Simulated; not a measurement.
Problem. Isoelectronic series with 12 electrons, each ion in its NIST ground configuration. All-electron calculation, Dirac Kohn-Sham, PBE, spin-unpolarised, spherical densities, point nucleus. Program: a radial shooting solver on a logarithmic mesh with Libxc functionals. Total energies (hartree) and orbital eigenvalues (Ry):

ion    configuration  E (hartree)      3s1/2      2p3/2
Mg          [Ne] 3s2   -200.27996   -0.34584   -3.41859
Ca8+        [Ne] 3s2   -658.16505  -13.13456  -36.53359
Ni16+       [Ne] 3s2  -1393.52866  -40.73248  -102.0658
Kr24+       [Ne] 3s2  -2413.41573  -83.22470  -199.8054
Ru32+       [Ne] 3s2  -3728.37056  -141.1219  -329.9144
Te40+       [Ne] 3s2  -5352.86215  -215.1761  -492.6652
Nd48+       [Ne] 3s2   -7306.2456  -306.4135  -688.4194
Er56+       [Ne] 3s2   -9614.2606  -416.2094  -917.6238
Os64+       [Ne] 3s2  -12311.3776  -546.4077  -1180.809
U80+        [Ne] 3s2  -19080.0179  -879.0370  -1811.651
Fm88+       [Ne] 3s2  -23314.7767  -1090.067  -2180.741

Estimate the row of Po72+ ([Ne] 3s2).

Solution. E (hartree) -15444.6062; 3s1/2 -699.5163; 2p3/2 -1478.589.

Timing: 12 timed runs behind this took 0.05 to 2.6 s of wall time each (median 0.05 s), on one thread of Arm Neoverse V2. The hosts were shared, so the times are rough.
